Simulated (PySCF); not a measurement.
F6Mo, charge +1, doublet, at a GFN2-xTB geometry (such geometries of metal compounds can be far from the true shape) (the multiplicity is a formal guess) (all electrons, no relativity).

Input for PySCF:
```python
from pyscf import gto, scf, dft

mol = gto.Mole()
mol.atom = '''
    Mo    0.00000000    0.00000000    0.00000000
    F     1.04528323   -0.44122247   -1.33014128
    F    -1.04528323    0.44122247    1.33014128
    F    -1.11130874    0.74998149   -1.12209214
    F    -0.85378333   -1.51638406   -0.16793906
    F     0.85378333    1.51638406    0.16793906
    F     1.11130874   -0.74998149    1.12209214
'''
mol.basis = '3-21g'
mol.charge = 1
mol.spin = 1
mol.verbose = 4
mol.symmetry = True
mol.build()

mf = dft.UKS(mol)
mf.xc = 'm062x'
mf.kernel()
mf.analyze()
```

**Question.** What does this run give for the number of basis functions, HOMO energy, nuclear repulsion energy, total energy, <S^2>?

**Answer.** 
number of basis functions: 90
HOMO energy: -21.10 eV
nuclear repulsion energy: 931.2887 Eh
total energy: -4554.0767 Eh
<S^2>: 0.785

These values belong to the state on which the SCF converged, which isn't shown to be the lowest.

**Question.** Roughly what does it cost on one core?

**Answer.** roughly 20 core-seconds.
